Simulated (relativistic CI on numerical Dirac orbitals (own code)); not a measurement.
Calculated levels, Ts XLI

Calculated at this level of theory: Dirac-Coulomb-Breit CI, orbitals from a KLI potential per configuration, model QED (radiative potential, 1s self-energy scaled to tabulated hydrogen-like ionisation energies up to Z = 110 and extrapolated), unscaled Slater integrals (own radial code, finite nucleus).

Configurations in the expansion (outside the closed core [Kr] 4d10 4f14): 5s²5p⁶5d⁹, 5s²5p⁶5d⁸5f, 5s²5p⁵5d¹⁰, 5s²5p⁶5d⁸6s, 5s²5p⁶5d⁸5g, 5s²5p⁵5d⁹5f, 5s5p⁶5d¹⁰, 5s²5p⁶5d⁷5f6s, 5s²5p⁶5d⁸6p, 5s²5p⁵5d⁹5g, 5s5p⁶5d⁹5f, 5s²5p⁶5d⁷6s6p, 5s²5p⁶5d⁸6d, 5s²5p⁵5d⁹6s, 5s²5p⁶5d⁷6s², 5s²5p⁶5d⁶5f6s², 5s²5p⁶5d⁶5g6s², 5s²5p⁵5d⁷5f6s². Double excitations out of closed p, d and f shells are left out; levels of such configurations are missing from the list, as are those of other unlisted configurations, and high levels can miss mixing partners.

The lowest level is 5s²5p⁶5d⁹ ²D5/2, with 100 % of that term; Hund's rules for 5s²5p⁶5d⁹ give ²D with J = 5/2, in agreement.

```tsv
No.	Configuration	Term	J	E (cm⁻¹)	%	Landé g	Lifetime (s)
1	5s²5p⁶5d⁹	²D	5/2	0	100	1.196	
2	5s²5p⁶5d⁹	²D	3/2	399134	100	0.794	9.81e-07
3	5s²5p⁶5d⁸5f	²F°	5/2	1785440	28	1.141	7.02e-10
4	5s²5p⁶5d⁸5f	⁴P°	3/2	1791870	33	1.473	1.50e-10
5	5s²5p⁶5d⁸5f	⁴F°	7/2	1800681	41	1.156	1.09e-09
6	5s²5p⁶5d⁸5f	²I°	13/2	1816943	44	1.068	
7	5s²5p⁶5d⁸5f	⁴G°	9/2	1823365	34	1.107	3.26e-04
8	5s²5p⁶5d⁸5f	²F°	5/2	1825231	38	1.099	4.62e-09
9	5s²5p⁶5d⁸5f	⁴H°	11/2	1833533	37	1.099	4.30e-03
10	5s²5p⁶5d⁸5f	²G°	7/2	1848847	34	1.074	2.98e-09
11	5s²5p⁶5d⁸5f	²D°	3/2	1851473	46	0.930	1.30e-09
12	5s²5p⁶5d⁸5f	²H°	9/2	1865958	37	1.030	1.10e-03
13	5s²5p⁶5d⁸5f	²P°	1/2	1870987	49	0.412	2.57e-09
14	5s²5p⁵5d¹⁰	²P°	3/2	1881119	54	1.225	8.65e-11
15	5s²5p⁶5d⁸5f	⁴I°	15/2	1904096	83	1.173	1.21e-04
16	5s²5p⁶5d⁸5f	²P°	1/2	1909805	47	1.299	9.16e-10
17	5s²5p⁶5d⁸5f	²G°	9/2	1911567	53	1.155	5.09e-06
18	5s²5p⁶5d⁸5f	²F°	5/2	1918432	51	0.909	8.17e-09
19	5s²5p⁶5d⁸5f	⁴H°	13/2	1920260	68	1.175	1.06e-04
20	5s²5p⁶5d⁸5f	²F°	7/2	1935617	49	1.143	2.00e-09
21	5s²5p⁶5d⁸5f	²H°	11/2	1939306	47	1.157	5.80e-05
22	5s²5p⁶5d⁸5f	²G°	9/2	1966875	46	1.156	3.96e-05
23	5s²5p⁶5d⁸5f	⁴G°	11/2	1983271	50	1.163	4.19e-05
24	5s²5p⁶5d⁸5f	²D°	5/2	1985440	46	1.106	6.07e-09
25	5s²5p⁶5d⁸5f	²P°	3/2	1998291	38	1.154	2.25e-10
26	5s²5p⁶5d⁸5f	²D°	3/2	2029518	23	1.346	1.47e-12
27	5s²5p⁶5d⁸5f	²F°	7/2	2033402	52	1.148	1.41e-10
28	5s²5p⁶5d⁸5f	²G°	7/2	2044234	26	1.088	1.19e-12
29	5s²5p⁶5d⁸5f	²F°	5/2	2045233	26	1.133	1.14e-12
30	5s²5p⁶5d⁸5f	⁴F°	3/2	2168609	76	0.545	3.33e-09
```

Energies count from the lowest computed level; ° marks odd parity; lifetimes are radiative, by E1, M1, E2, M2, E3 decay to levels of this space only; some are left blank where a channel outside the calculation adds to the decay or the decay crosses a small, uncertain gap.

The mean weight of the leading LS term, summed over parents, in these 30 levels is 49 %, and that of the leading jj configuration (from the same eigenvectors) 92 %, so jj coupling describes them better and the LS labels are nominal.

At this charge energies of transitions that change n are usually good to better than 1 %, and those within a shell (Δn = 0) to a few per cent.

LS names give the leading component of a level, which can be under half, so a name can repeat, a term be missing and a line seem to break the LS rules.

Time and hardware: the run behind this needed 4.3 s of wall time on one thread of Arm Neoverse N1. The host was shared with other jobs, which can slow a run.
